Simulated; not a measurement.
A set of 12 reactions (ligand exchange), with CCSD(T)/CBS values in kJ/mol:

| reaction | ΔE |
| --- | --- |
| `N[SiH2]C[SiH2]N` + PH₃ → `N[SiH2]P` + `C[SiH2]N` | -2.3 |
| `NB(O)O` + HCl → `NB(O)Cl` + H₂O | 18.3 |
| `F[SiH](F)[Si](F)(F)F` + `[OH][GeH3]` → `F[SiH](F)[O][GeH3]` + `F[SiH](F)F` | -182.3 |
| `C[BH][AlH][SiH2]C` + `C[SiH](S)Cl` → `C[SiH2]S[SiH](C)Cl` + `C[BH][AlH2]` | -69.5 |
| `NC([SiH3])S[SiH3]` + `CS[Si]O` → `CS[Si]O[SiH3]` + `NC([SiH3])S` | -33.0 |
| `CO[CH2][AlH][OH]` + `C[SeH]` → `C[Se][AlH][OH]` + `COC` | -143.7 |
| `[SiH3][SiH2][SiH2][GeH3]` + `FCS` → `FCS[SiH3]` + `[SiH3][SiH2][GeH3]` | -42.9 |
| `NC(F)[SiH2]Cl` + `C=C[SiH](N)Cl` → `C=C[SiH](Cl)N[SiH2]Cl` + `NCF` | -91.1 |
| `C[CH]([SiH3])[GeH3]` + `N[SiH](O)O` → `O[SiH](O)[NH][GeH3]` + `CC[SiH3]` | -18.3 |
| `CC[SiH2][AlH2]` + H–F → `F[SiH2][AlH2]` + `CC` | -126.4 |
| `C[SiH](Cl)[SbH2]` + `N=C=O` → `C[SiH](Cl)N=C=O` + `[SbH3]` | -63.8 |
| `[GeH3][Al]1[CH2][SiH2]1` + `OC(F)(F)F` → `FC(F)(F)[O][GeH3]` + `[CH2]1[AlH][SiH2]1` | 8.7 |

Calculated with an electronic-structure code (gas phase, PBE0-D4/def2-TZVP geometries, no zero-point term in ΔE). CBS: MP2 limit from def2 TZ/QZ plus the TZ coupled-cluster correction, frozen cores. This one scheme is used for every species. Functionals use def2-TZVPP. B3LYP here is the variant with VWN-RPA as its local correlation; programs differ in this. Elements past krypton have def2 core potentials. For Ge, Sb, Se outer-core shells are correlated without core-valence functions, which leaves a few kJ/mol of doubt a bond. Scalar relativity is left out up to krypton. Each species was taken in one conformer, which may not be the lowest.

(1) Give the mean, mean absolute and largest difference (level minus CCSD(T)/CBS, kJ/mol) for: PBE-D4, r2SCAN-D4, PBE0-D4, B3LYP-D4, ωB97M-V, PBE, PBE0, B3LYP, CCSD/def2-TZVPP, CCSD(T)/def2-TZVPP, SCS-MP2/def2-QZVPP, HF/CBS(def2), MP2/CBS(def2), CCSD/CBS(def2). (Estimate.)

The largest T1 diagnostic in the set is 0.018, for `N=C=O` (customary mark 0.02).

CCSD(T)/CBS is a level of theory with its own doubt, and the functionals carry their triple-zeta basis error, so these figures describe this set and don't rank the functionals.

Results:

(1) The calculation gave: 
```tsv
level	mean	mean absolute	largest
PBE-D4	10.3	12.0	34.9
r2SCAN-D4	1.6	4.1	8.3
PBE0-D4	5.9	7.2	20.6
B3LYP-D4	-0.2	4.1	9.8
ωB97M-V	-1.0	4.2	7.7
PBE	9.7	12.3	34.3
PBE0	5.3	7.6	20.1
B3LYP	-1.2	8.1	-20.5
CCSD/def2-TZVPP	-2.1	5.3	-12.1
CCSD(T)/def2-TZVPP	-0.3	3.4	-8.2
SCS-MP2/def2-QZVPP	-5.8	6.0	-12.2
HF/CBS(def2)	-16.0	18.4	-37.6
MP2/CBS(def2)	-3.1	4.7	-13.7
CCSD/CBS(def2)	-1.8	2.3	-5.0
```

Wall times of runs on species here (2 to 15 atoms): PBE-D4/def2-TZVPP single point (48 runs), 0.2 to 5.5 s each on 2 to 8 threads, plus one NVIDIA H100 GPU for 6 of the runs; r2SCAN-D4/def2-TZVPP single point (48 runs), 0.45 to 8.5 s each on 2 to 8 threads, plus one NVIDIA H100 GPU for 6 of the runs; MP2/def2-QZVPP single point (37 runs), 3.8 to 45 s each on 2 to 8 threads, plus one NVIDIA H100 GPU for 6 of the runs; PBE0-D4/def2-TZVP vibrational analysis (35 runs), 0.8 s to 3.6 min each on 2 to 8 threads. They ran on various AMD EPYC, Arm Neoverse and Intel Xeon processors (where recorded). Some hosts and some GPUs were shared with other jobs. The program was a development build.
